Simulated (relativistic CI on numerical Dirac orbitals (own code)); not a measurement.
# Slater and spin-orbit integrals, Rg L

Method of calculation: Dirac-Coulomb-Breit CI, orbitals from a KLI potential per configuration, model QED, unscaled Slater integrals (own radial code, finite nucleus).

Slater integrals F^k, G^k are unscaled and averaged over j, outside the closed core [Kr] 4d10; ζ comes from projecting the Hamiltonian with its Breit term on Σ l·s of the shell.

- 4f¹⁴5s5p: G^1(5s,5p) = 273520, ζ(5p) = 1.4025e+06 cm⁻¹; <r>(5s) = 0.4261, <r^2>(5s) = 0.203, <r>(5p) = 0.4657, <r^2>(5p) = 0.2439 (bohr units).
- 4f¹⁴5s5d: G^2(5s,5d) = 190330, ζ(5d) = 143470 cm⁻¹; <r>(5s) = 0.4261, <r^2>(5s) = 0.203, <r>(5d) = 0.4975, <r^2>(5d) = 0.2792 (bohr units).
- 4f¹⁴5s5f: G^3(5s,5f) = 153730, ζ(5f) = 28605 cm⁻¹; <r>(5s) = 0.4261, <r^2>(5s) = 0.203, <r>(5f) = 0.5066, <r^2>(5f) = 0.2917 (bohr units).

Averages of the first 10 configurations, taken without configuration mixing, which lowers the lowest level and can move excited configurations by several eV; other configurations of the list can lie among them:

```json
{"Configuration": "4f¹⁴5s²", "Parity": "even", "States": "1", "Average energy above the lowest level (eV)": "1.1"}
{"Configuration": "4f¹⁴5s5p", "Parity": "odd", "States": "12", "Average energy above the lowest level (eV)": "280.0"}
{"Configuration": "4f¹⁴5s5d", "Parity": "even", "States": "20", "Average energy above the lowest level (eV)": "563.6"}
{"Configuration": "4f¹⁴5s5f", "Parity": "odd", "States": "28", "Average energy above the lowest level (eV)": "792.6"}
{"Configuration": "4f¹⁴5s5g", "Parity": "even", "States": "36", "Average energy above the lowest level (eV)": "993.2"}
{"Configuration": "4f¹⁴5p5d", "Parity": "odd", "States": "60", "Average energy above the lowest level (eV)": "848.2"}
{"Configuration": "4f¹³5s²5p", "Parity": "even", "States": "84", "Average energy above the lowest level (eV)": "669.5"}
{"Configuration": "4f¹⁴5p²", "Parity": "even", "States": "15", "Average energy above the lowest level (eV)": "568.5"}
{"Configuration": "4f¹³5p³", "Parity": "even", "States": "280", "Average energy above the lowest level (eV)": "1247.6"}
{"Configuration": "4f¹⁴5d²", "Parity": "even", "States": "45", "Average energy above the lowest level (eV)": "1130.8"}
```

The calculation behind this took 3 s (wall time) on one thread of Intel Xeon Platinum 8259CL (Skylake/Cascade Lake). The host was shared with other jobs.
